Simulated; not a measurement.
Values are calculated unless marked as measured or tabulated.
Q: The mean radii <r> (bohr) of the occupied orbitals of an atom or ion are listed with their occupations. Code: a radial shooting solver on a logarithmic mesh with Libxc functionals. Model: scalar-relativistic Kohn-Sham, exchange-only LDA, spin-polarised, spherical densities, point nucleus.

orbital  occ.      <r>
1s up       1  0.01364
1s down     1  0.01364
2s up       1  0.05729
2s down     1  0.05729
2p up       3  0.05341
2p down     3  0.05341
3s up       1   0.1478
3s down     1   0.1478
3p up       3   0.1521
3p down     3   0.1521
3d up       5   0.1383
3d down     5   0.1383
4s up       1   0.3195
4s down     1   0.3195
4p up       3   0.3439
4p down     3   0.3438
4d up       5   0.3561
4d down     5   0.3558
4f up       7   0.3502
4f down     7   0.3496
5s up       1   0.6454
5s down     1   0.6436
5p up       3   0.7109
5p down     3   0.7093
5d up       4   0.7875

Name the element and its charge. Open shells, if any, are filled with parallel spins first.

A: Z = 92, uranium, charge +20: U20+ in [Xe] 4f14 5d4. The 1s radius gives Z: for a bare nucleus <r> = (2 gamma + 1)/(2Z) with gamma = sqrt(1 - (Z/c)^2), 0.01349 bohr for Z = 92, and screening makes it slightly larger (0.01364 here). The occupations add up to 72, and the charge is Z minus that.

Run time: the calculation behind this took 0.45 s of wall time on one thread (processor not recorded).
